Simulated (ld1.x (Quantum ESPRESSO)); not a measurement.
An odd input for ld1.x (Quantum ESPRESSO) 7.5 (Po)

Command:

```bash
ld1.x < Po.in > Po.out
```

Input:

```
&input
   title='Po', zed=84., rel=1, dft='noxc', iswitch=3,
   config='[Xe] 4f14 5d10 6s2 6p4',
   nld=3, rlderiv=2.65, eminld=-4.0, emaxld=5.0, deld=0.02
 /
 &inputp
   pseudotype=2, tm=.true., lloc=0,
   nlcc=.true., rcore=1.05,
   file_pseudopw='Po.UPF', file_wfcaegen='ae.wfc', file_wfcncgen='nc.wfc', file_beta='beta', file_chi='chi'
 /
3
6P  2  1   4.00   0.00  2.45  2.45  0.0
5D  3  2  10.00   0.00  1.80  1.80  0.0
6S  1  0   2.00   0.00  1.75  1.75  0.0
 &test
   configts(1)='5d10 6s2 6p4'
 /
```

Output:

```
Program LD1 v.7.5

 %%%%%%%%%%%%%%%%%%%%%%%%%%%%%%%%%%%%%%%%%%%%%%%%%%%%%%%%%%%%%%%%%%%%%%%%%%%%%%
     Error in routine set_dft_from_name (1):
     NOXC: unrecognized dft
 %%%%%%%%%%%%%%%%%%%%%%%%%%%%%%%%%%%%%%%%%%%%%%%%%%%%%%%%%%%%%%%%%%%%%%%%%%%%%%

     stopping ...
```

Question: This input was made by a single change from one that runs to its end. What was changed?

Answer: The change: functional typed as noxc. The program refuses the input: "set_dft_from_name: NOXC: unrecognized dft".
